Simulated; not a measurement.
Ds I, 110 electrons, occupied as [Rn] 5f14 6d9 7s1 (a chosen configuration; the ground configuration is not known). All-electron calculation, scalar-relativistic Kohn-Sham, PBE, spin-polarised, spherical densities, point nucleus; open shells are filled with parallel spins first (spin-orbit coupling, left out, can overturn this in heavy ions). Program: a radial shooting solver on a logarithmic mesh with Libxc functionals.

Unscreened Slater integrals over Kohn-Sham orbitals (hartree). They are taken over the spin-up orbitals.

\begin{tabular}{lr}
integral & value \\ \hline
F0(6d,6d) & 0.46858 \\
F2(6d,6d) & 0.24207 \\
F4(6d,6d) & 0.15950 \\
F0(6d,7s) & 0.38706 \\
G2(6d,7s) & 0.14390 \\
F0(6d,6p) & 0.55608 \\
F2(6d,6p) & 0.26036 \\
G1(6d,6p) & 0.28465 \\
G3(6d,6p) & 0.17818 \\
F0(6d,5f) & 0.60060 \\
F2(6d,5f) & 0.16711 \\
F4(6d,5f) & 0.081184 \\
G1(6d,5f) & 0.056868 \\
G3(6d,5f) & 0.050196 \\
G5(6d,5f) & 0.040219 \\
F0(7s,7s) & 0.34522 \\
F0(7s,6p) & 0.42486 \\
G1(7s,6p) & 0.046578 \\
F0(7s,5f) & 0.44411 \\
G3(7s,5f) & 0.017244 \\
F0(6p,6p) & 0.73030 \\
F2(6p,6p) & 0.39961 \\
F0(6p,5f) & 0.85704 \\
F2(6p,5f) & 0.34689 \\
G2(6p,5f) & 0.17118 \\
G4(6p,5f) & 0.13547 \\
F0(5f,5f) & 1.1999 \\
F2(5f,5f) & 0.61052 \\
F4(5f,5f) & 0.40651 \\
F6(5f,5f) & 0.30188 \\
\end{tabular}

Derived for the open shells (J is the average intra-shell exchange parameter used in DFT+U). 6d: Racah B = F2/49 - 5 F4/441 = 0.003132 hartree, C = 35 F4/441 = 0.01266 hartree, C/B = 4.04, F4/F2 = 0.659, J = (F2 + F4)/14 = 0.02868 hartree.

Run time: the run behind this took 0.47 s of wall time on one thread (processor not recorded).
